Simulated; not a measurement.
Calculated with an electronic-structure code (gas phase, PBE0-D4/def2-TZVP geometries, no zero-point term in ΔE). CCSD(T)/CBS adds triple-zeta CCSD(T) − MP2 to the extrapolated MP2 energy (def2 sets, frozen cores). DFT in def2-TZVPP. B3LYP here is the variant with VWN-RPA as its local correlation; programs differ in this. def2 core potentials past Kr. For Te outer-core shells are correlated without core-valence functions, which leaves a few kJ/mol of doubt a bond. One conformer a species, not always the lowest.

`CC[Te]B(O)O` + `CCO` → `CCOB(O)O` + `CC[TeH]`  (ligand exchange at a B–Te bond)

(1) Is it downhill or uphill in electronic energy at CCSD(T)/CBS, and by how much? (Estimate.)

(2) What do these levels give: PBE-D4, r2SCAN-D4, ωB97M-V, r2SCAN, B3LYP, SCS-MP2/def2-TZVPP, CCSD(T)/def2-TZVPP, MP2/def2-QZVPP, SCS-MP2/def2-QZVPP, HF/CBS(def2), MP2/CBS(def2), CCSD/CBS(def2)? (Estimate.)

Largest T1 diagnostic among the species: 0.012.

Results:

(1) The program gave: Downhill: ΔE = -84.8 kJ/mol.

(2) The program gave: PBE-D4 -75.1, r2SCAN-D4 -87.5, ωB97M-V -90.7, r2SCAN -88.3, B3LYP -97.2, SCS-MP2/def2-TZVPP -87.9, CCSD(T)/def2-TZVPP -88.7, MP2/def2-QZVPP -78.4, SCS-MP2/def2-QZVPP -86.3, HF/CBS(def2) -119.3, MP2/CBS(def2) -76.5, CCSD/CBS(def2) -90.5 kJ/mol.

In def2-TZVPP, CCSD(T) changes the Hartree–Fock value by +29.9 kJ/mol (the triples alone add +5.7 kJ/mol) and MP2 changes it by +38.1 kJ/mol. The D4 term adds +5.9 kJ/mol with B3LYP and +3.2 kJ/mol with PBE0; it sums over pairs of atoms, weighted by their polarisabilities, and B3LYP, whose exchange is more repulsive, gets the larger term. From PBE to PBE0 (25 % exact exchange), in def2-TZVPP and without D4, ΔE moves by −6.9 kJ/mol.

Wall times of runs on species here (9 to 13 atoms): PBE-D4/def2-TZVPP single point (4 runs), 2.1 to 8.5 s each on 2 threads, plus one NVIDIA H100 GPU for 2 of the runs; B97M-V/def2-TZVPP single point (2 runs), 5.5 to 10 s each on 2 threads; MP2/def2-QZVPP single point (4 runs), 6 to 21 s each on 2 threads, plus one NVIDIA H100 GPU for 2 of the runs; PBE0-D4/def2-TZVP vibrational analysis (2 runs), 63 s to 2 min each on 2 threads. The processor was AMD EPYC 7R13 (where recorded). Some hosts and some GPUs were shared, and the program was a development build.
